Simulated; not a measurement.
Species: At XLVIII. Configuration: [Kr] 4d2 (the NIST ground configuration). Method: scalar-relativistic Kohn-Sham, LDA (Slater exchange, Perdew-Wang correlation), spin-polarised, spherical densities, finite nucleus; open shells are filled with parallel spins first (spin-orbit coupling, left out, can overturn this in heavy ions); Fermi nuclear charge, rms radius 5.5391 fm; computed with a radial shooting solver on a logarithmic mesh with Libxc functionals.

Normalised radial functions P(r) = r R(r), r in bohr:

r,4p down
0.0005925,0.0039
0.000863,0.0072
0.001267,0.0134
0.001845,0.0247
0.002709,0.0458
0.003946,0.0832
0.005793,0.1504
0.008437,0.2603
0.01239,0.4329
0.01804,0.6544
0.02649,0.8616
0.03858,0.8586
0.05664,0.3745
0.08249,-0.5832
0.1211,-1.2694
0.1764,-0.4586
0.259,1.4478
0.3771,1.9424
0.5537,0.7818
0.8064,0.0896
1.184,0.0017
1.724,0.0000

4p down: eigenvalue -2729.2 eV, 2 radial nodes at r = 0.0665, 0.194 bohr, <r> = 0.344 bohr, 90 % of the charge inside 0.490 bohr.

The run behind this took 0.25 s on one thread (processor not recorded).
